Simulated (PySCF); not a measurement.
A PySCF script (with the pyscf-properties extension) for the NMR shieldings of `[GeH2]([CH2]OC)[F]`, C2H7FGeO, on a GFN2-xTB geometry:

```python
import basis_set_exchange as bse
import numpy as np
from pyscf import gto, dft
from pyscf.prop import nmr

atoms = """
C    -1.653143    0.308502   -0.371517
O    -0.902981    0.831437    0.695919
C     0.159731    0.004705    1.073107
Ge    1.627640   -0.104748   -0.305104
F     1.256379   -1.507103   -1.310154
H    -2.437070    1.031736   -0.587003
H    -2.101520   -0.655197   -0.101193
H    -1.026966    0.165374   -1.263442
H     0.568694    0.432133    1.989612
H    -0.187651   -1.014738    1.294622
H     2.999522   -0.490651    0.191948
H     1.698564    0.997862   -1.332822
"""
names = dict.fromkeys(["C", "O", "Ge", "F", "H"], "pcSseg-1")
basis = {el: gto.basis.parse(bse.get_basis(n, elements=[el], fmt="nwchem")) for el, n in names.items()}
mol = gto.M(atom=atoms, basis=basis, charge=0, verbose=0)
mf = dft.RKS(mol, xc="PBE0")
mf.grids.level = 2
mf.grids.alignment = dft.numint.BLKSIZE   # the property module wants whole blocks of grid points
mf.conv_tol = 1e-9
mf.kernel()

calc = nmr.RKS(mf)   # GIAO
C = mf.mo_coeff
Co = C[:, mf.mo_occ > 0]
resp = mf.gen_response(singlet=True, hermi=2)
def vind(x):   # induced exchange potential for any number of trial vectors
    d = np.einsum("pi,xij,qj->xpq", C, 2 * x.reshape(-1, C.shape[1], Co.shape[1]), Co, optimize=True)
    return np.einsum("xpq,pi,qj->xij", resp(d - d.transpose(0, 2, 1)), C, Co, optimize=True).ravel()
mo1, _ = nmr.rhf.solve_mo1(calc, with_cphf=vind)
sigma = calc.kernel(mo1)
for i, s in enumerate(sigma):   # ppm
    w = np.linalg.eigvalsh((s + s.T) / 2)
    print("%2d %-2s iso %8.1f  s11 %8.1f  s22 %8.1f  s33 %8.1f" % (i, mol.atom_pure_symbol(i), w.mean(), *w))
```

**Question.** Give the expected output.

**Answer.** 
```
 0 C  iso    123.3  s11     93.6  s22     96.4  s33    180.0
 1 O  iso    328.2  s11    295.3  s22    324.6  s33    364.7
 2 C  iso    112.8  s11     78.3  s22     98.2  s33    161.8
 3 Ge iso   1285.2  s11   1088.3  s22   1267.6  s33   1499.6
 4 F  iso    414.5  s11    360.6  s22    419.8  s33    463.2
 5 H  iso     27.8  s11     23.8  s22     25.4  s33     34.1
 6 H  iso     28.3  s11     24.9  s22     26.3  s33     33.9
 7 H  iso     28.0  s11     24.2  s22     28.0  s33     31.9
 8 H  iso     27.3  s11     22.3  s22     27.4  s33     32.1
 9 H  iso     27.6  s11     22.4  s22     28.3  s33     32.2
10 H  iso     26.0  s11     19.2  s22     21.9  s33     37.0
11 H  iso     25.8  s11     20.1  s22     21.5  s33     35.9
```

These numbers come from an equivalent density-fitted implementation of the same equations, which agrees with the script to about 0.01 ppm for H and up to a few tenths of a ppm for heavy atoms, so last digits may differ.

Relativistic effects, spin–orbit coupling among them, are left out; they matter for Ge and for the light atoms bonded to it.

Size and cost of the density-fitted run: 144 basis functions, 29 s wall time on 1 thread of an Arm Neoverse N1, shared host; peak memory 0.78 GiB.
